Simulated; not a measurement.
Results of a calculation; reference values are marked as such.
All-electron atom: He+ in 1s0.5 2s0.5 (fractional occupations, a model configuration). Code: a radial shooting solver on a logarithmic mesh with Libxc functionals. Model: Dirac Kohn-Sham, LDA (Slater exchange, Perdew-Zunger correlation), spin-unpolarised, spherical densities, finite nucleus; Gaussian nuclear charge, rms radius 1.6755 fm.

Normalised radial functions P(r) = r R(r) (large component), r in bohr:

```
   r/bohr * 1s1/2, o 2s1/2 (the largest magnitude, 1.04, reaches the edge; | marks zero, & curves that meet)
  0.02504                             |o  *
  0.03035                             |o  *
  0.03677                             | o  *
  0.04491                             | o   *
  0.05441                             | o    *
  0.06593                             |  o     *
  0.07989                             |  o      *
  0.09758                             |   o       *
   0.1182                             |   o         *
   0.1433                             |    o          *
   0.1736                             |    o            *
   0.2103                             |     o             *
   0.2569                             |      o               *
   0.3113                             |      o                 *
   0.3771                             |      o                  *
    0.457                             |      o                   *
   0.5582                             |     o                    *
   0.6763                             |    o                    *
   0.8195                             |  o                   *
   0.9929                             o                   *
    1.203                          o  |               *
    1.469                      o      |          *
     1.78                   o         |      *
    2.157                o            |   *
    2.614              o              | *
    3.193              o              |*
    3.869                o            *
    4.687                   o         *
     5.68                       o     *
    6.882                          o  *
    8.405                            o*
    10.18                             &
```

1s1/2: eigenvalue -46.437 eV, 0 radial nodes, <r> = 0.750 bohr, 90 % of the charge inside 1.33 bohr. 2s1/2: eigenvalue -8.771 eV, 1 radial node at r = 1.02 bohr, <r> = 3.33 bohr, 90 % of the charge inside 5.06 bohr.

Timing: the run behind this took 0.02 s on one thread (processor not recorded).
